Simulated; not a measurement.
Born–Oppenheimer molecular dynamics of CH10BNOSi2 (16 atoms, charge 0, multiplicity 1). It starts from a relaxed structure.

All numbers below come from RKS PBE0-D4/STO-3G.

| Item | Value |
| --- | --- |
| ensemble | NVE (velocity Verlet) |
| time step | 0.5 fs |
| steps asked | 100 |
| starting velocities drawn for | 300 K |
| masses | H 2.014 u |
| seed | 962284 |

First frame:

```xyz
16
Properties=species:S:1:pos:R:3
B -1.851 -1.212 -0.191
Si 0.045 -0.744 0.018
N 0.988 -2.029 -0.734
O 0.377 -0.534 1.696
C 0.575 0.874 -0.745
Si 0.129 2.377 0.275
H -2.659 -0.420 -0.500
H -2.239 -2.293 0.051
H 2.016 -1.887 -0.633
H 0.798 -2.968 -0.323
H 0.002 -1.370 2.138
H 1.657 0.862 -0.906
H 0.120 0.966 -1.735
H 0.932 2.442 1.471
H -1.263 2.331 0.652
H 0.350 3.583 -0.488
```

**Question.** How far do the bonds stretch over the last three quarters of this one trajectory? (Pairs bonded in most of those frames.)

**Answer.** 
```csv
bond,mean (Å),spread (Å),shortest,longest
B1–Si2,1.977,0.035,1.93,2.02
B1–H7,1.173,0.010,1.16,1.19
B1–H8,1.175,0.006,1.17,1.19
Si2–N3,1.773,0.019,1.73,1.80
Si2–O4,1.732,0.018,1.71,1.76
Si2–C5,1.865,0.015,1.85,1.89
N3–H9,1.048,0.018,1.02,1.08
N3–H10,1.046,0.012,1.02,1.06
O4–H11,1.018,0.003,1.01,1.02
C5–Si6,1.862,0.010,1.84,1.87
C5–H12,1.095,0.018,1.07,1.12
C5–H13,1.096,0.016,1.07,1.12
Si6–H14,1.442,0.011,1.43,1.46
Si6–H15,1.452,0.039,1.39,1.50
Si6–H16,1.444,0.002,1.44,1.45
```

Mean temperature of the second half: 154 K. The conserved energy stayed within 0.073 meV per atom of its start (net change 0.033 meV per atom), so the integration is sound. A run of 0.05 ps of so small a system gives no equilibrium averages. Limits of this set-up: minimal basis.

Time of the run: 4.3 min on 1 thread of Arm Neoverse V2, on a shared host, peak memory 0.23 GiB.
